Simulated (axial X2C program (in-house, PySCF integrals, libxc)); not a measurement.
# Spin–orbit effects down a group: molecules with Li (ions), HF

Calculated with an in-house all-electron X2C program for linear molecules (integrals from PySCF), spin-free (one-electron X2C) or two-component (2c: spin–orbit coupling with atomic mean-field Coulomb and Gaunt terms, which also bring small scalar terms), in Dyall basis sets with cores contracted in-house; open shells are unrestricted.

Basis sets: At dyall-acv3z, Br dyall-acv3z, F dyall-av3z, I dyall-acv3z, Li dyall-av3z.

| molecule | spin-free state | Re (Å) | ωe (cm⁻¹) | De (eV) | 2c state | Re 2c (Å) | ωe 2c (cm⁻¹) | De 2c (eV) |
| --- | --- | --- | --- | --- | --- | --- | --- | --- |
| LiF⁻ | M_S = 1/2, Λ = 0 | 1.600 | 821.3 | 3.04 | Ω = 1/2 | 1.600 | 821.1 | 3.04 |
| LiBr⁻ | ? | ? | ? | ? | ? | ? | ? | ? |
| LiI⁻ | M_S = 1/2, Λ = 0 | 2.590 | 350.3 | 1.17 | Ω = 1/2 | 2.592 | 348.7 | 1.17 |
| LiAt⁻ | M_S = 1/2, Λ = 0 | 2.687 | 323.7 | 1.08 | Ω = 1/2 | 2.709 | 311.2 | 1.04 |

Task: Estimate the 2c Re and ωe of LiBr⁻ as the mean of its neighbours in the table.

Result: Re ≈ 2.096 Å, ωe ≈ 584.9 cm⁻¹. The HF runs give the row below, so the estimate misses by -0.222 Å and 162.2 cm⁻¹.

| molecule | spin-free state | Re (Å) | ωe (cm⁻¹) | De (eV) | 2c state | Re 2c (Å) | ωe 2c (cm⁻¹) | De 2c (eV) |
| --- | --- | --- | --- | --- | --- | --- | --- | --- |
| LiBr⁻ | M_S = 1/2, Λ = 0 | 2.318 | 423.2 | 1.50 | Ω = 1/2 | 2.318 | 422.7 | 1.49 |

Fragments in 2c: F- + Li, Br- + Li, I- + Li, At- + Li. Each entry is the lowest single determinant of a limited PBE0 search at one distance. De goes to single-determinant-based atoms at the same level (for ions the charge split of lowest energy) and is withheld (n/a) where an atom does not fit its ground term or J level. Main or longest-lived isotopes.

Run times: 8 timed runs behind this (inputs of 2 atoms) needed 0.73 to 26 s of wall time each (median 5.3 s), on one thread of Arm Neoverse V1 or Intel Xeon 6975P-C (Granite Rapids), where recorded. Some hosts were shared, so the times are rough.
